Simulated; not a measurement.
ZnMe(OMe) (C2H6OZn). Charge 0, multiplicity 3. Geometry PBE-D4/def2-SVP, that of the neutral singlet; atoms count from 1.

```xyz
10

Zn   -0.5853    0.1581   -0.1460
C    -1.7962    0.0274   -1.6383
H    -1.2507    0.1110   -2.6000
H    -2.5493    0.8406   -1.5992
H    -2.3341   -0.9421   -1.6297
O     0.4016    0.3684    1.3331
C     1.7236   -0.0507    1.5124
H     2.4536    0.4191    0.8026
H     1.8679   -1.1592    1.4280
H     2.0689    0.2275    2.5372
```

At PBE0-D4/def2-TZVP a singlet of charge 0 lies 5.24 eV below the triplet at the same geometry.

Question: Estimate the Mulliken populations from the PBE0/def2-TZVP orbitals of the program.

Answer: 
| atom | charge (e) | spin (α − β) | d electrons |
| --- | --- | --- | --- |
| Zn1 | -0.26 | 0.92 | 9.97 |
| C2 | -0.47 | 0.05 | – |
| H3 | 0.13 | 0.01 | – |
| H4 | 0.11 | 0.02 | – |
| H5 | 0.12 | 0.02 | – |
| O6 | 0.06 | 0.77 | – |
| C7 | -0.11 | -0.10 | – |
| H8 | 0.15 | 0.14 | – |
| H9 | 0.15 | 0.14 | – |
| H10 | 0.13 | 0.02 | – |
Mulliken values depend strongly on the basis.

Question: Where does the spin sit?

Answer: Summed by element: Zn 0.92, C -0.05, H 0.35, O 0.77, of 2 unpaired in all. Largest on single atoms: Zn1 0.92, O6 0.77, H9 0.14.

Question: And the Mayer bond orders between heavy atoms (over 0.3)?

Answer: Zn1–C2 0.49 (1.93 Å); O6–C7 1.07 (1.40 Å).
